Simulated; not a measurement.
Spin states of SiHF, started from a rough parent molecule geometry. Each multiplicity (1, 3) was relaxed separately, from its own r2SCANh/def2-TZVP geometry; that of the singlet:

```xyz
3

Si     0.0222    -0.0023     0.6993
H     -0.7301    -0.9220    -0.2767
F      0.7079     0.9243    -0.4226
```

Charge 0. Energies are electronic, without zero-point terms. Runs at multiplicity 5 are not shown (unconverged, doubtful or too high), so this orders the listed states alone. The multiplicity alone is fixed; the spatial state is the one that the search reached.

### Question
Which multiplicity is lowest with frozen-core CCSD(T)/def2-TZVP (restricted for the singlet, unrestricted otherwise), and by how much?

### Answer
Singlet < triplet. The singlet lies lowest; the triplet follows 38.1 kcal/mol above it.

```json
[
 {"state": "singlet", "ΔE (kcal/mol)": "0.0", "<S²> of the reference": "0.00", "point group": "Cs", "bonding": "same bonds, bent, 97°", "Hessian": "minimum"},
 {"state": "triplet", "ΔE (kcal/mol)": "38.1", "<S²> of the reference": "2.01", "point group": "Cs", "bonding": "same bonds, bent, 114°", "Hessian": "minimum"}
]
```

- singlet: distances Si1–H2 1.529 Å, Si1–F3 1.613 Å; angles at Si1 97°.
- triplet: distances Si1–H2 1.489 Å, Si1–F3 1.608 Å; angles at Si1 114°.

singlet: The log notes that the restricted HF determinant, a minimum among restricted ones, is lowered by spin polarisation, as is common in HF with low-lying triplets, stretched bonds or diradicals.
